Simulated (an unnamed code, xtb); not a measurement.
One start, two levels: WHF5, start shape: pentagonal pyramidal, F at the apex.

```xyz
7

W      0.0015    -0.0616    -0.0837
F      0.6603     1.3347     1.3860
F     -0.2016     1.2970    -1.7137
F     -2.0309     0.5698    -0.2030
F     -1.1782    -1.2986     1.1899
F      1.1782    -1.7261     0.5400
H      1.5705    -0.1149    -1.1156
```
Charge 0, spin multiplicity 1.

With GFN2-xTB as run in xtb 6.7.1 the first stationary point (minimum) lies 73.5 kcal/mol below the start; the intended bonds are there, in a shape that is octahedral, trans F/F, F/F, F/H; point group C4v.

Q: What does B3LYP (VWN5)/def2-TZVP with def2 ECPs, restricted in the unnamed code give from the same start?

A: The same connectivity: the first stationary point (minimum) lies 137.2 kcal/mol below the start; the intended bonds are there, in a shape that is six-coordinate with largest angles of 167° and 167°, trans F/F, F/F, F/H; point group Cs.
Distances (Å): W1–F2 1.874, W1–F3 1.855, W1–F4 1.844, W1–F5 1.844, W1–F6 1.855, W1–H7 1.712; angles (°): F2–W1–F3 84.4, F2–W1–F4 107.1, F2–W1–F5 107.1, F2–W1–F6 84.4, F2–W1–H7 151.7, F3–W1–F4 86.6, F3–W1–F5 166.6, F3–W1–F6 101.6, F3–W1–H7 77.8, F4–W1–F5 83.5, F4–W1–F6 166.6, F4–W1–H7 93.8, F5–W1–F6 86.6, F5–W1–H7 93.8 (the first ones only). Spin–orbit coupling is left out, which matters for heavy atoms. Bonds are judged by distance (1.2 times the sum of covalent radii, 1.32 for bridging hydrogen, 1.5 where pieces are held stiffly; atoms across a flat four-ring of two O, N, S or halogen bridges, and doubly bridged s-block atoms, are not joined).
